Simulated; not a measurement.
Species: In3+. Configuration: [Kr] 4d10.

Calculated with a radial shooting solver on a logarithmic mesh with Libxc functionals: scalar-relativistic Kohn-Sham, r2SCAN, spin-polarised, spherical densities, finite nucleus; meta-GGA in the generalised Kohn-Sham scheme; Fermi nuclear charge, rms radius 4.6156 fm.

Energy parts (hartree):
| part | energy |
|---|---|
| total | -5880.38280 |
| kinetic | 6129.22729 |
| electron-nucleus | -14168.16510 |
| Hartree | 2317.92982 |
| exchange-correlation | -159.37481 |

Orbitals (lengths in bohr, moments of r in powers of bohr):
orbital  occ.  eigenvalue (hartree)      <r>
1s          2             -1022.947  0.02972
2s          2             -154.6386   0.1285
2p          6             -138.7992   0.1122
3s          2             -30.44761   0.3478
3p          6             -25.22121   0.3466
3d         10             -17.12431   0.3243
4s          2              -5.60138   0.8505
4p          6              -4.03974   0.9224
4d         10              -1.77615    1.145
5s          0              -1.17930    2.218
5p          0              -0.86360    2.630

The highest occupied level is 4d at -48.332 eV. For comparison, the ionisation energy in NIST's Atomic Spectra Database is 55.45 eV (measured). In exact Kohn-Sham theory the highest level is minus the ionisation energy, but local and semilocal functionals leave it too shallow, through self-interaction and a potential that decays too fast; potentials with the right tail come closer. Summed over all electrons, <r^2> = 25.46 bohr^2, which gives a Langevin (diamagnetic) susceptibility term of -20.2 x 10^-6 cm^3/mol. The density falls to 0.001 e/bohr^3 at r = 2.96 bohr.

The run behind this took 0.36 s of wall time on one thread (processor not recorded).
